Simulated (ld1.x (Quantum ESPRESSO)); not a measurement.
Logarithmic derivatives: uranium, TM

* Element: U
* Generator: ld1.x (Quantum ESPRESSO) 7.5
* Type: norm-conserving Troullier–Martins (Kleinman–Bylander form)
* Functional: PBE
* Relativity: fully relativistic
* Frozen core: [Rn]
* Valence charge: 6
* Reference configuration: 5f3 6d1 7s0 7p0 (charge +2)
* Partial waves: 7s (bound, empty): rc 2.85 bohr; 7p (bound, empty): rc 3.15 bohr; 6d (bound): rc 2.70 bohr; 5f (bound): rc 1.35 bohr
* Local potential: all-electron potential smoothed inside 1.60 bohr (lloc = -1)
* Core correction: Bessel-smoothed model core, default radius (core density twice the valence density)

Open shells are filled in proportion to 2j + 1 (rel_dist='average').

The phase is arctan(r·u′/u) with u = r·R(r), unwrapped; energies in Ry, scanned from -3 to 5 Ry. A pole is an energy at which the radial function vanishes at the test radius. The pseudo phase is shifted by a multiple of π to meet the all-electron one at the reference energy, and phase errors are pseudo minus all-electron; the curves can meet again beyond the range given. Levels narrower than the energy grid can be missing from the lists of poles.

| channel | radius (bohr) | reference energy (Ry) | poles, all-electron | poles, pseudo | unbroken range about the reference energy with phases within 0.05 rad | phase error 1 Ry above the reference energy (rad) |
| --- | --- | --- | --- | --- | --- | --- |
| s | 3.39 | -1.09 | 0.50 | -2.00, 0.53 | -1.8 to 2.2 | +0.006 |
| p1/2 | 3.39 | -0.81 | 1.39 | 0.01, 2.63 | -2.7 to -0.6 | -0.594 |
| p3/2 | 3.39 | -0.72 | -2.38, 2.11 | -0.38, 3.08 | -1.6 to -0.6 | -2.257 |
| d3/2 | 3.39 | -1.07 | -0.54, 3.99 | -0.55, 2.54 | below 0.6 | -0.007 |
| d5/2 | 3.39 | -1.02 | -0.43, 4.18 | -0.44, 2.38 | below 0.6 | -0.009 |
| f5/2 | 3.39 | -1.22 | -1.17, 2.05 | -1.17, 2.07 | below 3.8 | +0.002 |
| f7/2 | 3.39 | -1.16 | -1.10, 2.10 | -1.10, 2.12 | below 3.9 | +0.002 |

Note: ghost states, extra bound levels that the all-electron valence spectrum of the same l lacks: s at -172.5 eV, p1/2 at -86.3 eV, p3/2 at -54.4 eV, s at -27.5 eV. A true bound ghost makes a file unfit for plane-wave use.

Phases in the s channel:

| E (Ry) | all-electron | pseudo |
| --- | --- | --- |
| -3.00 | 1.328 | 4.453 |
| -2.76 | 1.304 | 4.425 |
| -2.52 | 1.274 | 4.385 |
| -2.28 | 1.231 | 4.316 |
| -2.04 | 1.169 | 3.044 |
| -1.80 | 1.069 | 1.124 |
| -1.56 | 0.882 | 0.906 |
| -1.32 | 0.465 | 0.474 |
| -1.08 | -0.348 | -0.348 |
| -0.84 | -0.969 | -0.965 |
| -0.60 | -1.241 | -1.235 |
| -0.36 | -1.376 | -1.370 |
| -0.12 | -1.456 | -1.451 |
| 0.12 | -1.510 | -1.505 |
| 0.36 | -1.551 | -1.546 |
| 0.60 | -1.583 | -1.580 |
| 0.84 | -1.612 | -1.610 |
| 1.08 | -1.639 | -1.639 |
| 1.32 | -1.666 | -1.669 |
| 1.56 | -1.694 | -1.702 |
| 1.80 | -1.727 | -1.744 |
| 2.04 | -1.767 | -1.800 |
| 2.28 | -1.821 | -1.890 |
| 2.52 | -1.900 | -2.061 |
| 2.76 | -2.034 | -2.504 |
| 3.00 | -2.306 | -3.543 |
| 3.24 | -2.938 | -4.175 |
| 3.48 | -3.764 | -4.399 |
| 3.72 | -4.179 | -4.505 |
| 3.96 | -4.364 | -4.566 |
| 4.20 | -4.463 | -4.608 |
| 4.44 | -4.525 | -4.638 |
| 4.68 | -4.567 | -4.662 |
| 4.92 | -4.598 | -4.682 |

The phases are scanned on a grid, which can step over a narrow ghost, so a range of agreement may be shorter than given.

Run time: the run behind this needed 5.3 s of wall time on one thread (processor not recorded).
